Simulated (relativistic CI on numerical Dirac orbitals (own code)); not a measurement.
## Inner-shell lines of Ru²¹⁺

Calculated at this level of theory: Dirac-Coulomb-Breit CI, separate exchange-only KLI orbitals for each configuration, model QED (radiative potential, 1s self-energy scaled to tabulated hydrogen-like ionisation energies), unscaled Slater integrals (own radial code, finite nucleus).

Configuration list (outside the closed core 2s2 2p6 3s2 3p6): 1s²3d⁵, 1s3d⁵4p. Levels of other configurations are missing.

The table holds the strongest lines. The upper levels have an inner-shell vacancy. Auger decay, open to those above the ionisation limit, is not computed, and radiative decays to configurations outside the model are missing too. Absolute energies can be off by a few tenths of a per cent, so close lines can change order. LS names give the leading component, which can be well under half, for lower levels too. Brackets number the levels in order of energy.

```
   λ (Å)                  Upper               Lower   A (s⁻¹)  gA (s⁻¹)
0.554493  1s3d⁵4p ²I°11/2 [206]  1s²3d⁵ ²I11/2 [12]  6.93e+13  8.32e+14
0.554491  1s3d⁵4p ⁴H°13/2 [135]   1s²3d⁵ ⁴G11/2 [4]  8.99e+13  1.26e+15
0.554485   1s3d⁵4p ⁴H°9/2 [136]    1s²3d⁵ ⁴G7/2 [3]  7.34e+13  7.34e+14
0.554482  1s3d⁵4p ²K°15/2 [236]  1s²3d⁵ ²I13/2 [14]  1.42e+14  2.27e+15
0.554481  1s3d⁵4p ²K°13/2 [215]  1s²3d⁵ ²I11/2 [12]  7.29e+13  1.02e+15
 0.55448  1s3d⁵4p ²H°11/2 [335]  1s²3d⁵ ²H11/2 [25]  6.57e+13  7.88e+14
0.554479  1s3d⁵4p ²H°11/2 [147]    1s²3d⁵ ⁴G9/2 [5]  6.62e+13  7.94e+14
0.554478  1s3d⁵4p ⁴H°13/2 [218]  1s²3d⁵ ²I11/2 [12]  5.34e+13  7.47e+14
0.554471  1s3d⁵4p ²I°13/2 [340]  1s²3d⁵ ²H11/2 [25]  5.94e+13  8.32e+14
0.554468  1s3d⁵4p ⁴G°11/2 [299]   1s²3d⁵ ²H9/2 [20]  1.09e+14  1.31e+15
0.554467   1s3d⁵4p ²G°9/2 [313]   1s²3d⁵ ²F7/2 [21]  8.49e+13  8.49e+14
0.554459  1s3d⁵4p ²H°11/2 [409]   1s²3d⁵ ²G9/2 [32]  9.93e+13  1.19e+15
0.554458  1s3d⁵4p ²I°13/2 [250]  1s²3d⁵ ²I13/2 [14]  1.08e+14  1.52e+15
0.554456  1s3d⁵4p ²I°13/2 [347]  1s²3d⁵ ²H11/2 [25]  7.75e+13  1.09e+15
0.554456   1s3d⁵4p ²H°9/2 [305]   1s²3d⁵ ²H9/2 [20]  8.70e+13  8.70e+14
 0.55443   1s3d⁵4p ²G°9/2 [415]   1s²3d⁵ ²G9/2 [32]  1.37e+14  1.37e+15
0.554429   1s3d⁵4p ⁴D°7/2 [445]   1s²3d⁵ ²D5/2 [36]  9.16e+13  7.33e+14
0.554426   1s3d⁵4p ²H°9/2 [421]   1s²3d⁵ ²G7/2 [33]  1.23e+14  1.23e+15
0.554405   1s3d⁵4p ²D°5/2 [450]   1s²3d⁵ ²D5/2 [36]  1.28e+14  7.70e+14
0.554404   1s3d⁵4p ²F°5/2 [451]   1s²3d⁵ ²D3/2 [37]  1.32e+14  7.91e+14
```

Run time: the run behind this took 0.54 s (wall time) on one thread (processor not recorded).
